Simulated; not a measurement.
A short molecular-dynamics run on CH₂₆Sn₁₅, a nanocrystal cut from the lattice of tin (1 of the caps CH3).

```yaml
crystal:
  periodic: [false, false, false]
  atoms:
    - {symbol: Sn, position_ang: [-4.819179, 1.979264, 0.013772]}
    - {symbol: Sn, position_ang: [1.765168, -4.572114, -0.012063]}
    - {symbol: Sn, position_ang: [-1.494405, -1.302616, 0.000411]}
    - {symbol: Sn, position_ang: [-1.533026, 1.990585, 3.222802]}
    - {symbol: Sn, position_ang: [1.766506, -1.294260, 3.224794]}
    - {symbol: Sn, position_ang: [1.762304, 1.997121, 0.022565]}
    - {symbol: Sn, position_ang: [-1.541890, 5.273762, 0.012567]}
    - {symbol: Sn, position_ang: [5.060178, -1.296321, 0.039742]}
    - {symbol: Sn, position_ang: [-3.292982, 0.210086, -1.553963]}
    - {symbol: Sn, position_ang: [-3.171800, 3.618717, 1.604159]}
    - {symbol: Sn, position_ang: [0.023960, -3.045601, -1.612897]}
    - {symbol: Sn, position_ang: [3.390585, -2.936726, 1.605833]}
    - {symbol: Sn, position_ang: [0.241308, 3.766054, -1.557424]}
    - {symbol: Sn, position_ang: [3.575373, 0.503514, -1.533819]}
    - {symbol: Sn, position_ang: [0.119689, 0.350048, 1.621859]}
    - {symbol: C, position_ang: [-1.296785, -4.307941, -2.814239]}
    - {symbol: H, position_ang: [-5.856444, 2.951487, -0.986596]}
    - {symbol: H, position_ang: [-5.847829, 1.042455, 1.053894]}
    - {symbol: H, position_ang: [2.759387, -5.616558, -0.985328]}
    - {symbol: H, position_ang: [0.821391, -5.605107, 1.019316]}
    - {symbol: H, position_ang: [-2.459225, -2.265631, 1.089306]}
    - {symbol: H, position_ang: [-2.514898, 0.994178, 4.255868]}
    - {symbol: H, position_ang: [-0.547106, 2.977735, 4.260940]}
    - {symbol: H, position_ang: [0.773809, -2.269738, 4.267535]}
    - {symbol: H, position_ang: [2.756620, -0.301287, 4.253319]}
    - {symbol: H, position_ang: [2.703514, 2.970303, 1.121781]}
    - {symbol: H, position_ang: [-2.520523, 6.302824, -0.989853]}
    - {symbol: H, position_ang: [-0.613528, 6.310703, 1.051946]}
    - {symbol: H, position_ang: [6.097178, -2.265277, -0.964163]}
    - {symbol: H, position_ang: [6.091097, -0.375026, 1.091572]}
    - {symbol: H, position_ang: [-4.343995, -0.859128, -2.437979]}
    - {symbol: H, position_ang: [-2.396692, 1.114134, -2.734028]}
    - {symbol: H, position_ang: [-4.179663, 4.622734, 2.613894]}
    - {symbol: H, position_ang: [-1.975758, -3.663304, -3.405541]}
    - {symbol: H, position_ang: [-0.688323, -4.930854, -3.498757]}
    - {symbol: H, position_ang: [-1.893633, -4.962309, -2.151033]}
    - {symbol: H, position_ang: [0.973898, -2.071754, -2.697765]}
    - {symbol: H, position_ang: [4.391004, -3.944726, 2.619145]}
    - {symbol: H, position_ang: [-0.649773, 2.850616, -2.731488]}
    - {symbol: H, position_ang: [1.301740, 4.824600, -2.439497]}
    - {symbol: H, position_ang: [2.690032, -0.371163, -2.742490]}
    - {symbol: H, position_ang: [4.647117, 1.587223, -2.371101]}
basis:
  gaussian: {orbitals: def2-SVP, fitting: {mean_field: def2-universal-jkfit}}
hamiltonian: {xc: {name: revPBE}}
md: {timestep: 1 fs, n_steps: 15, ensemble: nve, temperature: 500, initial_velocities: maxwell_boltzmann, seed: 256}
scf: {omitted_lower_state_checks: [starts]}
```

```sh
$ dft run in.yaml --threads 2 --pin off --events-out ev --progress --plain --max-ram 20480MiB --backend cuda --devices 0, --max-vram 18GiB
```

```tsv
step	time (fs)	potential energy (eV)	kinetic (eV)	T (K)	conserved (eV)
0	0.0	-88954.4509	2.5852	500	-88951.8657
1	1.0	-88954.3703	2.5071	485	-88951.8631
2	2.0	-88954.1641	2.3066	446	-88951.8575
3	3.0	-88953.9181	2.0664	400	-88951.8516
4	4.0	-88953.7228	1.8746	363	-88951.8482
5	5.0	-88953.6315	1.7831	345	-88951.8484
6	6.0	-88953.6425	1.7914	346	-88951.8512
7	7.0	-88953.7135	1.8589	360	-88951.8546
8	8.0	-88953.7899	1.9324	374	-88951.8575
9	9.0	-88953.8248	1.9652	380	-88951.8595
10	10.0	-88953.7854	1.9249	372	-88951.8605
11	11.0	-88953.6583	1.7985	348	-88951.8598
12	12.0	-88953.4593	1.6027	310	-88951.8566
13	13.0	-88953.2422	1.3907	269	-88951.8516
14	14.0	-88953.0873	1.2401	240	-88951.8472
15	15.0	-88953.0617	1.2150	235	-88951.8467
```

Velocities are drawn at the set temperature; a run this short doesn't reach equilibrium.

In the def2 sets Sn takes a core potential; there is no spin–orbit coupling.

Frames (Å, forces in eV/Å):

```xyz
42
time=0.0 fs
Sn   -4.819    1.979    0.014   -0.137    0.008   -0.012
Sn    1.765   -4.572   -0.012    0.021   -0.135   -0.002
Sn   -1.494   -1.303    0.000   -0.071   -0.059    0.020
Sn   -1.533    1.991    3.223   -0.018    0.016    0.145
Sn    1.767   -1.294    3.225    0.016   -0.018    0.145
Sn    1.762    1.997    0.023    0.075    0.076    0.013
Sn   -1.542    5.274    0.013   -0.012    0.140   -0.013
Sn    5.060   -1.296    0.040    0.139   -0.010   -0.010
Sn   -3.293    0.210   -1.554   -0.080   -0.033   -0.118
Sn   -3.172    3.619    1.604   -0.080    0.077    0.072
Sn    0.024   -3.046   -1.613    0.026   -0.014   -0.063
Sn    3.391   -2.937    1.606    0.080   -0.083    0.071
Sn    0.241    3.766   -1.557    0.043    0.077   -0.121
Sn    3.575    0.504   -1.534    0.081    0.044   -0.117
Sn    0.120    0.350    1.622   -0.003   -0.001    0.062
C    -1.297   -4.308   -2.814   -0.080   -0.095   -0.088
H    -5.856    2.951   -0.987   -0.040    0.027   -0.028
H    -5.848    1.042    1.054   -0.044   -0.026    0.028
H     2.759   -5.617   -0.985    0.029   -0.039   -0.028
H     0.821   -5.605    1.019   -0.027   -0.043    0.028
H    -2.459   -2.266    1.089   -0.032   -0.037    0.029
H    -2.515    0.994    4.256   -0.028   -0.027    0.041
H    -0.547    2.978    4.261    0.026    0.029    0.041
H     0.774   -2.270    4.268   -0.026   -0.028    0.041
H     2.757   -0.301    4.253    0.029    0.026    0.041
H     2.704    2.970    1.122    0.034    0.034    0.030
H    -2.521    6.303   -0.990   -0.028    0.040   -0.029
H    -0.614    6.311    1.052    0.026    0.044    0.027
H     6.097   -2.265   -0.964    0.039   -0.029   -0.030
H     6.091   -0.375    1.092    0.043    0.026    0.028
H    -4.344   -0.859   -2.438   -0.032   -0.028   -0.030
H    -2.397    1.114   -2.734   -0.008   -0.005   -0.037
H    -4.180    4.623    2.614   -0.032    0.033    0.032
H    -1.976   -3.663   -3.406   -0.008   -0.014   -0.017
H    -0.688   -4.931   -3.499   -0.011   -0.001   -0.006
H    -1.894   -4.962   -2.151   -0.014   -0.012   -0.008
H     0.974   -2.072   -2.698   -0.005   -0.006   -0.035
H     4.391   -3.945    2.619    0.033   -0.033    0.033
H    -0.650    2.851   -2.731    0.003    0.005   -0.036
H     1.302    4.825   -2.439    0.030    0.034   -0.031
H     2.690   -0.371   -2.742    0.009    0.008   -0.038
H     4.647    1.587   -2.371    0.033    0.031   -0.030
42
time=3.0 fs
Sn   -4.820    1.973    0.017   -0.589   -0.400    0.471
Sn    1.765   -4.569   -0.014   -0.333   -0.209    0.369
Sn   -1.493   -1.297    0.014    0.034    0.004   -0.389
Sn   -1.526    1.986    3.210   -0.772   -0.437   -0.170
Sn    1.770   -1.285    3.221   -0.407   -0.611    0.940
Sn    1.770    2.001    0.035   -0.645   -0.688   -0.911
Sn   -1.541    5.281    0.020    0.375   -0.042    0.261
Sn    5.057   -1.304    0.037    0.117    0.656    0.767
Sn   -3.300    0.207   -1.558   -0.366   -0.346    0.992
Sn   -3.175    3.620    1.595   -0.693    0.555    0.611
Sn    0.023   -3.046   -1.621    0.378    0.238    0.060
Sn    3.395   -2.940    1.614   -0.182    0.138   -0.164
Sn    0.234    3.763   -1.559    0.368    0.374   -0.575
Sn    3.579    0.499   -1.537   -0.124   -0.179    0.303
Sn    0.115    0.350    1.623    0.082   -0.010    0.038
C    -1.283   -4.288   -2.836   -0.689   -0.067    0.555
H    -5.817    3.004   -0.968   -0.088   -0.024   -0.033
H    -5.926    0.976    1.081    0.529    0.504   -0.524
H     2.786   -5.578   -0.979    0.061   -0.183   -0.068
H     0.749   -5.581    1.041    0.304    0.157   -0.269
H    -2.438   -2.322    1.010   -0.233   -0.214    0.322
H    -2.578    1.019    4.226    0.094    0.021   -0.089
H    -0.607    2.912    4.257    0.556    0.544    0.581
H     0.712   -2.381    4.293    0.623    0.692   -0.581
H     2.795   -0.318    4.289   -0.202   -0.132   -0.119
H     2.602    2.957    1.099    0.710    0.742    0.808
H    -2.418    6.305   -1.018   -0.319    0.337   -0.269
H    -0.592    6.292    1.080   -0.043   -0.007   -0.029
H     6.036   -2.274   -0.951    0.437   -0.310   -0.330
H     6.088   -0.345    1.161   -0.293   -0.362   -0.442
H    -4.441   -0.813   -2.305   -0.246   -0.347   -0.320
H    -2.392    1.002   -2.691    0.518    0.556   -0.855
H    -4.312    4.669    2.601    0.612   -0.491   -0.438
H    -1.948   -3.566   -3.360    0.099   -0.392   -0.230
H    -0.692   -4.934   -3.488    0.224   -0.013   -0.583
H    -1.897   -4.970   -2.197    0.090    0.354   -0.056
H     1.026   -2.060   -2.683   -0.183   -0.158    0.063
H     4.369   -3.903    2.645    0.249   -0.256    0.240
H    -0.753    2.912   -2.751    0.287    0.140    0.155
H     1.405    4.847   -2.437   -0.554   -0.459    0.312
H     2.744   -0.402   -2.740   -0.150   -0.065   -0.139
H     4.633    1.537   -2.371    0.365    0.389   -0.263
42
time=7.0 fs
Sn   -4.822    1.964    0.022   -0.604   -0.221    0.357
Sn    1.765   -4.564   -0.017   -0.320   -0.186    0.368
Sn   -1.491   -1.289    0.032   -0.206   -0.363   -0.491
Sn   -1.517    1.979    3.192   -0.752   -0.016    0.301
Sn    1.775   -1.273    3.217   -0.412   -0.836    1.039
Sn    1.781    2.006    0.050   -0.448   -0.343   -0.637
Sn   -1.539    5.291    0.030    0.375    0.161    0.043
Sn    5.053   -1.314    0.035    0.236    0.493    0.689
Sn   -3.310    0.203   -1.562   -0.320   -0.322    0.615
Sn   -3.179    3.621    1.584   -0.856    0.620    0.673
Sn    0.021   -3.045   -1.633    0.652    0.389    0.319
Sn    3.400   -2.944    1.625   -0.157    0.068   -0.104
Sn    0.226    3.759   -1.561    0.396    0.433   -0.484
Sn    3.583    0.493   -1.541    0.069   -0.082    0.165
Sn    0.108    0.350    1.625    0.270   -0.026    0.059
C    -1.271   -4.262   -2.859    0.101   -0.424   -0.163
H    -5.775    3.070   -0.946   -0.058   -0.151    0.018
H    -5.961    0.954    1.050    0.592    0.547   -0.542
H     2.829   -5.549   -0.978   -0.055   -0.175    0.016
H     0.693   -5.530    1.035    0.401    0.089   -0.297
H    -2.438   -2.422    0.944   -0.083    0.007    0.244
H    -2.650    1.054    4.174    0.176    0.002   -0.132
H    -0.620    2.890    4.323    0.299    0.264    0.255
H     0.711   -2.439    4.252    0.687    0.852   -0.605
H     2.820   -0.357    4.320   -0.283   -0.120   -0.162
H     2.554    3.028    1.167    0.386    0.323    0.336
H    -2.320    6.348   -1.087   -0.207    0.165   -0.027
H    -0.569    6.266    1.114   -0.101   -0.016   -0.063
H     6.009   -2.322   -0.973    0.322   -0.107   -0.144
H     6.046   -0.353    1.196   -0.227   -0.395   -0.518
H    -4.595   -0.794   -2.168    0.136   -0.162   -0.279
H    -2.324    0.920   -2.739    0.084    0.243   -0.504
H    -4.406    4.666    2.527    0.802   -0.550   -0.416
H    -1.902   -3.488   -3.334   -0.093   -0.379   -0.528
H    -0.678   -4.926   -3.538   -0.250    0.614   -0.108
H    -1.895   -4.940   -2.259   -0.222    0.048    0.307
H     1.070   -2.064   -2.657   -0.234   -0.161    0.014
H     4.369   -3.879    2.708    0.147   -0.164    0.110
H    -0.851    3.011   -2.758    0.431    0.082    0.170
H     1.469    4.818   -2.393   -0.687   -0.481    0.282
H     2.796   -0.451   -2.753   -0.185    0.024   -0.060
H     4.658    1.518   -2.403    0.195    0.256   -0.114
42
time=11.0 fs
Sn   -4.825    1.955    0.028    0.222    0.626   -0.438
Sn    1.764   -4.560   -0.019    0.168    0.052   -0.068
Sn   -1.490   -1.282    0.049   -0.548   -0.912   -0.483
Sn   -1.508    1.972    3.175   -0.264    0.830    1.030
Sn    1.779   -1.262    3.215    0.105   -0.345    0.136
Sn    1.790    2.011    0.064   -0.020    0.507    0.161
Sn   -1.536    5.301    0.040    0.180    0.434   -0.494
Sn    5.050   -1.323    0.034    0.159   -0.476   -0.300
Sn   -3.321    0.199   -1.565   -0.054   -0.174   -0.333
Sn   -3.184    3.624    1.574   -0.163    0.042    0.125
Sn    0.020   -3.044   -1.644    0.600    0.367    0.606
Sn    3.405   -2.949    1.637    0.063   -0.153    0.152
Sn    0.217    3.756   -1.564   -0.043    0.090    0.367
Sn    3.588    0.488   -1.545    0.467    0.160   -0.346
Sn    0.102    0.351    1.628    0.525   -0.045    0.097
C    -1.260   -4.241   -2.884   -0.427   -0.081   -0.098
H    -5.742    3.114   -0.922   -0.032   -0.212    0.020
H    -5.916    1.006    0.945   -0.198   -0.176    0.190
H     2.862   -5.547   -0.974   -0.216   -0.068    0.132
H     0.693   -5.470    0.988    0.053   -0.305    0.086
H    -2.449   -2.518    0.914    0.203    0.430    0.029
H    -2.696    1.088    4.105    0.097   -0.128   -0.003
H    -0.590    2.906    4.423   -0.282   -0.337   -0.526
H     0.805   -2.377    4.127   -0.096    0.050    0.142
H     2.804   -0.411    4.330   -0.069    0.125    0.043
H     2.563    3.145    1.281   -0.217   -0.579   -0.625
H    -2.253    6.415   -1.157    0.024   -0.237    0.444
H    -0.560    6.239    1.139   -0.067    0.064   -0.002
H     6.028   -2.383   -1.014   -0.098    0.369    0.307
H     5.977   -0.414    1.160    0.349    0.113    0.067
H    -4.728   -0.798   -2.073    0.667    0.116   -0.197
H    -2.248    0.874   -2.859   -0.728   -0.271    0.404
H    -4.387    4.586    2.397    0.132    0.073    0.208
H    -1.869   -3.466   -3.382   -0.206   -0.203   -0.332
H    -0.690   -4.843   -3.613    0.046    0.037   -0.100
H    -1.919   -4.897   -2.284    0.033    0.037    0.011
H     1.082   -2.090   -2.630   -0.050    0.050   -0.203
H     4.390   -3.878    2.786   -0.150    0.107   -0.256
H    -0.887    3.120   -2.742    0.214   -0.187   -0.123
H     1.438    4.723   -2.312    0.009    0.162   -0.220
H     2.821   -0.495   -2.774   -0.107    0.221    0.130
H     4.710    1.536   -2.449   -0.281   -0.172    0.262
42
time=15.0 fs
Sn   -4.828    1.946    0.033    1.019    1.181   -0.974
Sn    1.764   -4.556   -0.022    0.390    0.237   -0.252
Sn   -1.489   -1.277    0.066   -0.597   -1.038   -0.702
Sn   -1.501    1.966    3.159   -0.291    1.079    1.096
Sn    1.784   -1.252    3.212    0.907    0.603   -0.946
Sn    1.800    2.016    0.079   -0.095    0.567    0.146
Sn   -1.534    5.311    0.050    0.214    0.345   -0.620
Sn    5.046   -1.333    0.032   -0.084   -0.848   -0.711
Sn   -3.332    0.194   -1.569    0.034   -0.184   -0.359
Sn   -3.190    3.626    1.563    0.867   -0.737   -0.500
Sn    0.021   -3.043   -1.654    0.479    0.437    0.675
Sn    3.410   -2.953    1.648    0.062   -0.129    0.152
Sn    0.209    3.753   -1.566   -0.482   -0.294    1.122
Sn    3.593    0.482   -1.549    0.503    0.215   -0.349
Sn    0.097    0.351    1.630    0.745   -0.052    0.071
C    -1.254   -4.220   -2.910   -0.838    0.382   -0.596
H    -5.715    3.127   -0.896   -0.103   -0.124   -0.082
H    -5.903    1.031    0.868   -0.886   -0.790    0.764
H     2.865   -5.556   -0.952   -0.190   -0.069    0.091
H     0.701   -5.454    0.953   -0.205   -0.518    0.341
H    -2.433   -2.554    0.892    0.197    0.472    0.067
H    -2.728    1.103    4.034    0.015   -0.224    0.099
H    -0.596    2.877    4.451   -0.331   -0.377   -0.616
H     0.877   -2.317    4.029   -1.157   -1.154    1.081
H     2.779   -0.447    4.347    0.141    0.322    0.225
H     2.546    3.183    1.311   -0.246   -0.688   -0.726
H    -2.186    6.450   -1.165   -0.025   -0.251    0.473
H    -0.562    6.221    1.164   -0.014    0.113    0.064
H     6.037   -2.394   -1.013   -0.152    0.400    0.327
H     5.958   -0.459    1.133    0.687    0.453    0.470
H    -4.765   -0.790   -2.011    0.645    0.035   -0.246
H    -2.273    0.793   -2.927   -0.773   -0.244    0.531
H    -4.355    4.523    2.302   -0.858    0.875    0.919
H    -1.864   -3.476   -3.476   -0.096   -0.120    0.219
H    -0.698   -4.752   -3.700    0.185   -0.449    0.191
H    -1.938   -4.852   -2.306    0.216   -0.117   -0.243
H     1.086   -2.110   -2.633    0.066    0.167   -0.292
H     4.392   -3.864    2.828   -0.193    0.128   -0.332
H    -0.892    3.201   -2.744   -0.044   -0.388   -0.378
H     1.411    4.654   -2.265    0.745    0.760   -0.652
H     2.829   -0.507   -2.777   -0.114    0.250    0.145
H     4.724    1.531   -2.460   -0.342   -0.226    0.310
```

Hardware: 2 threads of AMD EPYC 7R13 on a shared host and a share (18 GiB) of an NVIDIA H100 80GB HBM3. Wall time 89 s, peak host memory 1.2 GiB.
